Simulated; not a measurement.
Results of a calculation; reference values are marked as such.
The lawrencium ion Lr26+, configuration [Xe] 4f14 5d9.

Code: a radial shooting solver on a logarithmic mesh with Libxc functionals. Model: scalar-relativistic Kohn-Sham, BLYP, spin-unpolarised, spherical densities, point nucleus.

Energy parts (hartree):
| part | energy |
|---|---|
| total | -37297.6475 |
| kinetic | 46800.9307 |
| electron-nucleus | -95137.6906 |
| Hartree | 11594.8900 |
| exchange-correlation | -555.7775 |

Orbitals (lengths in bohr, moments of r in powers of bohr; r(max) is where P^2 peaks; r(90%) holds 90 % of the orbital's charge):
[
 {"orbital": "1s", "occ.": "2", "eigenvalue (hartree)": "-5697.981", "r(max)": "0.006451", "<r^2>": "0.0001855", "<r^4>": "1.031e-07", "r(90%)": "0.0214"},
 {"orbital": "2s", "occ.": "2", "eigenvalue (hartree)": "-1135.213", "r(max)": "0.04001", "<r^2>": "0.002731", "<r^4>": "0.00001329", "r(90%)": "0.0751"},
 {"orbital": "2p", "occ.": "6", "eigenvalue (hartree)": "-900.9966", "r(max)": "0.03566", "<r^2>": "0.002641", "<r^4>": "0.00001404", "r(90%)": "0.0761"},
 {"orbital": "3s", "occ.": "2", "eigenvalue (hartree)": "-315.1787", "r(max)": "0.1145", "<r^2>": "0.01759", "<r^4>": "0.0004683", "r(90%)": "0.182"},
 {"orbital": "3p", "occ.": "6", "eigenvalue (hartree)": "-251.8579", "r(max)": "0.1205", "<r^2>": "0.01997", "<r^4>": "0.0006242", "r(90%)": "0.196"},
 {"orbital": "3d", "occ.": "10", "eigenvalue (hartree)": "-207.1122", "r(max)": "0.09919", "<r^2>": "0.01683", "<r^4>": "0.0004913", "r(90%)": "0.186"},
 {"orbital": "4s", "occ.": "2", "eigenvalue (hartree)": "-103.2511", "r(max)": "0.2534", "<r^2>": "0.07896", "<r^4>": "0.008873", "r(90%)": "0.378"},
 {"orbital": "4p", "occ.": "6", "eigenvalue (hartree)": "-82.61858", "r(max)": "0.2770", "<r^2>": "0.09574", "<r^4>": "0.01324", "r(90%)": "0.418"},
 {"orbital": "4d", "occ.": "10", "eigenvalue (hartree)": "-65.51937", "r(max)": "0.2791", "<r^2>": "0.1028", "<r^4>": "0.01598", "r(90%)": "0.440"},
 {"orbital": "4f", "occ.": "14", "eigenvalue (hartree)": "-48.67452", "r(max)": "0.2367", "<r^2>": "0.09462", "<r^4>": "0.01513", "r(90%)": "0.437"},
 {"orbital": "5s", "occ.": "2", "eigenvalue (hartree)": "-41.96242", "r(max)": "0.5065", "<r^2>": "0.3010", "<r^4>": "0.1240", "r(90%)": "0.727"},
 {"orbital": "5p", "occ.": "6", "eigenvalue (hartree)": "-34.88282", "r(max)": "0.5653", "<r^2>": "0.3764", "<r^4>": "0.1947", "r(90%)": "0.815"},
 {"orbital": "5d", "occ.": "9", "eigenvalue (hartree)": "-28.42329", "r(max)": "0.6135", "<r^2>": "0.4533", "<r^4>": "0.2877", "r(90%)": "0.901"}
]

The highest occupied level is 5d at -773.44 eV. For comparison, the ionisation energy in NIST's Atomic Spectra Database is 779 eV (theoretical). In exact Kohn-Sham theory the highest level is minus the ionisation energy, but local and semilocal functionals leave it too shallow, through self-interaction and a potential that decays too fast; potentials with the right tail come closer. Summed over all electrons, <r^2> = 10.37 bohr^2, which gives a Langevin (diamagnetic) susceptibility term of -8.21 x 10^-6 cm^3/mol.

Beside tabulated values, note that spin-unpolarised runs miss the spin-polarisation part of the exchange energy of open shells, and scalar-relativistic runs lack spin-orbit coupling.

Time and hardware: the calculation behind this took 0.22 s on one thread (processor not recorded).
